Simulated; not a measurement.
A set of 12 reactions (group exchange), with CCSD(T)/CBS values in kJ/mol:

| reaction | ΔE |
| --- | --- |
| `NC[SiH2]Cl` + `CC(I)CF` → `NC[SiH](Cl)I` + `CCCF` | -125.9 |
| `[SiH3]B1C[SiH]1[SiH3]` + `O[SiH2][SiH2]S` → `O[SiH2][SiH]([SiH3])S` + `[SiH3][SiH]1BC1` | -3.3 |
| `F[SiH2][CH2][SnH2][F]` + `C=C(N)S` → `C=[C](N)[SnH2][F]` + `F[SiH2]CS` | 31.2 |
| `ClC1CO1` + `CC#N` → `N#CCC1CO1` + HCl | -21.7 |
| `[NH]=[V]([NH2])([OH])[F]` + `NC1(F)CC1` → `[NH]=[V]([NH2])([NH2])[F]` + `OC1(F)CC1` | 60.8 |
| `C[NH][Al]([OH])[F]` + `C#CC[SiH3]` → `[OH][Al]([F])[CH2][SiH3]` + `C#CNC` | 95.2 |
| `[OH][Al]([F])[SiH3]` + `C[SiH3]` → `C[SiH2][Al]([F])[SiH3]` + H₂O | 145.1 |
| `CSB[TeH]` + SiH₄ → `CSB[SiH3]` + H₂Te | 70.7 |
| `CSB(O)F` + `CF` → `CSB(O)CF` + H–F | 141.8 |
| `[CH3][GeH]([Cl])[SeH]` + `C=O` → `[CH3][GeH]([Cl])[CH]=O` + H₂Se | 83.3 |
| `O=C=N[Si](F)(F)F` + CH₄ → `C[Si](F)(F)N=C=O` + H–F | 136.1 |
| `C[SiH2][SiH](C)F` + `BNC=C` → `B[SiH2][SiH](C)F` + `C=CNC` | 235.2 |

Calculated with an electronic-structure code (gas phase, PBE0-D4/def2-TZVP geometries, no zero-point term in ΔE). CCSD(T)/CBS is the MP2 limit (def2-TZVPP, def2-QZVPP) plus CCSD(T) − MP2 in def2-TZVPP, frozen cores. This one scheme is used for every species. DFT in def2-TZVPP. B3LYP here is the variant with VWN-RPA as its local correlation; programs differ in this. Elements past krypton have def2 core potentials. For Ge, I, Se, Sn, Te, V outer-core shells are correlated without core-valence functions, which leaves a few kJ/mol of doubt a bond. Scalar relativity is left out up to krypton. One conformer a species, not always the lowest.

Problem. Give the mean, mean absolute and largest difference (level minus CCSD(T)/CBS, kJ/mol) for: PBE0-D4, B3LYP-D4, ωB97X-V, ωB97M-V, B2PLYP, PBE, PBE0, B3LYP, HF/def2-TZVPP, MP2/def2-TZVPP, SCS-MP2/def2-TZVPP, CCSD/def2-TZVPP, MP2/def2-QZVPP, CCSD/CBS(def2). (An estimate is asked.)

Solution. The program gave:
```csv
level,mean,mean absolute,largest
PBE0-D4,-5.0,6.2,-15.8
B3LYP-D4,-0.2,4.4,7.8
ωB97X-V,-1.5,4.6,-8.9
ωB97M-V,-0.2,4.0,-8.8
B2PLYP,2.6,4.7,12.2
PBE,-5.2,8.1,-20.5
PBE0,-4.0,6.3,-16.4
B3LYP,1.3,6.9,15.8
HF/def2-TZVPP,5.8,9.5,33.5
MP2/def2-TZVPP,3.7,3.9,12.2
SCS-MP2/def2-TZVPP,4.3,4.4,14.7
CCSD/def2-TZVPP,0.8,3.1,7.9
MP2/def2-QZVPP,3.6,4.1,11.9
CCSD/CBS(def2),0.4,1.7,3.7
```

The largest T1 diagnostic in the set is 0.031, for `[NH]=[V]([NH2])([NH2])[F]` (customary mark 0.02).

CCSD(T)/CBS is a level of theory with its own doubt, and the functionals carry their triple-zeta basis error, so these figures describe this set and don't rank the functionals.

Wall-clock times of runs on species here (2 to 14 atoms): PBE0-D4/def2-TZVPP single point (47 runs), 0.15 to 6 s each on 2 to 4 threads; CCSD(T)/def2-QZVPP single point (10 runs), 0.75 to 35 s each on 2 to 4 threads; wB97X-V/def2-TZVPP single point (47 runs), 0.4 to 15 s each on 2 to 4 threads; wB97M-V/def2-TZVPP single point (47 runs), 0.55 to 21 s each on 2 to 4 threads; PBE0-D4/def2-TZVP relaxation (47 runs), 0.65 s to 2.2 min each on 2 to 4 threads, plus one NVIDIA H100 GPU for one of the runs; PBE0-D4/def2-TZVP vibrational analysis (35 runs), 0.8 s to 3.6 min each on 2 to 4 threads. They ran on various AMD EPYC, Arm Neoverse and Intel Xeon processors (where recorded). Some hosts and some GPUs were shared, so the times are rough. The program was a development build.
